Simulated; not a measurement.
Mc I, configuration [Rn] 5f14 6d10 7s2 7p3 (a chosen configuration; the ground configuration is not known). All-electron calculation, scalar-relativistic Kohn-Sham, BLYP, spin-polarised, spherical densities, point nucleus; open shells are filled with parallel spins first (spin-orbit coupling, left out, can overturn this in heavy ions). Program: a radial shooting solver on a logarithmic mesh with Libxc functionals.

Normalised radial functions P(r) = r R(r), r in bohr:

r,7s down,7p down
0.0006014,0.0575,0.0010
0.0008349,0.0658,0.0016
0.00115,0.0738,0.0025
0.001583,0.0808,0.0040
0.002198,0.0852,0.0065
0.003027,0.0846,0.0103
0.004168,0.0761,0.0161
0.005787,0.0554,0.0248
0.007969,0.0208,0.0364
0.01097,-0.0271,0.0506
0.01511,-0.0796,0.0647
0.02098,-0.1159,0.0715
0.02889,-0.1021,0.0591
0.03979,-0.0177,0.0173
0.05523,0.1099,-0.0495
0.07606,0.1616,-0.0949
0.1047,0.0318,-0.0568
0.1454,-0.1874,0.0675
0.2002,-0.1580,0.1279
0.2758,0.1717,-0.0059
0.3828,0.2690,-0.1763
0.5272,-0.1641,-0.0663
0.726,-0.4415,0.2145
1.008,0.0092,0.2373
1.388,0.6560,-0.0967
1.911,0.8288,-0.4683
2.653,0.5444,-0.6102
3.654,0.2196,-0.5118
5.032,0.0522,-0.3093
6.985,0.0060,-0.1291
9.619,0.0003,-0.0365

7s down: eigenvalue -18.091 eV, 6 radial nodes at r = 0.00924, 0.0417, 0.110, 0.237, 0.477, 1.00 bohr, <r> = 2.03 bohr, 90 % of the charge inside 2.92 bohr. 7p down (empty): eigenvalue -3.321 eV, 5 radial nodes at r = 0.0436, 0.123, 0.273, 0.569, 1.29 bohr, <r> = 3.35 bohr, 90 % of the charge inside 5.11 bohr.

Run time: the calculation behind this took 0.43 s on one thread (processor not recorded).
